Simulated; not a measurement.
Consider the formal hydrolysis of a Ge–N bond: `CC(C)(C)[NH][Ge]([F])([Cl])[Cl]` + H₂O → `[OH][Ge]([F])([Cl])[Cl]` + `CC(C)(C)N`.

Gas-phase electronic energies from the program, PBE0-D4/def2-TZVP geometries. CCSD(T)/CBS is the MP2 limit (def2-TZVPP, def2-QZVPP) plus CCSD(T) − MP2 in def2-TZVPP, frozen cores. This one scheme is used for every species. DFT in def2-TZVPP. For Ge outer-core shells are correlated without core-valence functions, which leaves a few kJ/mol of doubt a bond. Scalar relativity is left out up to krypton. Each species was taken in one conformer, which may not be the lowest.

```tsv
level	ΔE (kcal/mol)	difference from CCSD(T)/CBS
LDA (SPW92)	-1.2	-0.9
BLYP-D4	-1.5	-1.2
B2PLYP	-4.0	-3.7
revPBE	-6.3	-6.0
HF/def2-SVP	-4.5	-4.2
CCSD/def2-SVP	-2.2	-1.9
HF/def2-TZVPP	-7.1	-6.8
HF/def2-QZVPP	-7.3	-7.0
SCS-MP2/def2-QZVPP	-1.5	-1.2
HF/CBS(def2)	-7.3	-7.0
CCSD(T)/CBS	-0.3	0
```

Largest T1 diagnostic among the species: 0.011.

The D4 term adds +4.5 kcal/mol with B3LYP and +2.7 kcal/mol with PBE0; it sums over pairs of atoms, weighted by their polarisabilities, and B3LYP, whose exchange is more repulsive, gets the larger term. Leaving LDA and LC-ωPBE aside and taking each functional with its dispersion term where it has one, the values, not all of them listed here, spread over 2.8 kcal/mol, from B2PLYP to revPBE-D4. LDA lies +3.4 kcal/mol from PBE without D4.

B3LYP here is the variant with VWN-RPA as its local correlation; programs differ in this.

CCSD(T)/CBS has its own doubt, a few kJ/mol and more with outer-core shells, so smaller differences from it don't rank the levels.

Wall times of runs on species here (3 to 19 atoms): CCSD(T)/def2-QZVPP single point, 1.4 s on 2 threads; CCSD(T)/def2-TZVPP single point (4 runs), 0.3 s to 10 min each on 2 to 6 threads, plus one NVIDIA H100 GPU for one of the runs. The processor was AMD EPYC 9R45 (where recorded). Some hosts and some GPUs were shared, and the program was a development build.
